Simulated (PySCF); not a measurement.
## Ionisation energy of Rn⁴⁶⁺ by level of theory

Rn⁴⁶⁺ [Kr] 4d4 [4d3/2^4, M_J = 0] → Rn⁴⁷⁺ [Kr] 4d3 [4d3/2^3, M_J = 3/2], as a difference of total energies. Computed with PySCF 2.14 in an uncontracted even-tempered set (16 s from 6.3 bohr⁻², ratio 2.8; 14 p from 8.2 bohr⁻², ratio 2.8; 9 d from 8.2 bohr⁻², ratio 2.8; 3 f from 32 bohr⁻², ratio 3), with the two-component X2C-1e Hamiltonian. Correlated levels: [Ar] 3d10 frozen; the 90 highest virtual spinors dropped. "Screened" scales the spin-orbit matrix elements by Boettger's factors to mimic the two-electron term; Breit and QED terms are absent.

```json
{"method": "GHF (spin-free)", "ionisation energy (eV)": "2449.6"}
{"method": "GMP2 (spin-free)", "ionisation energy (eV)": "2449.5"}
{"method": "GHF (screened spin-orbit)", "ionisation energy (eV)": "2469.5"}
{"method": "GMP2 (screened spin-orbit)", "ionisation energy (eV)": "2469.9"}
```

Breit and QED terms and the two-electron picture change are absent.

The spin-free rows relax to the high-spin LS determinant and lack the spin-orbit shift.

The labels give the starting determinants; with spin-orbit coupling the two ends relaxed to ⟨J²⟩ = 0.00, ⟨L²⟩ = 2.56, ⟨S²⟩ = 2.56 and ⟨J²⟩ = 3.76, ⟨L²⟩ = 7.67, ⟨S²⟩ = 2.17.

For comparison: 2467 ± 4 eV (theoretical estimate listed by NIST; NIST Atomic Spectra Database, ionization energies).
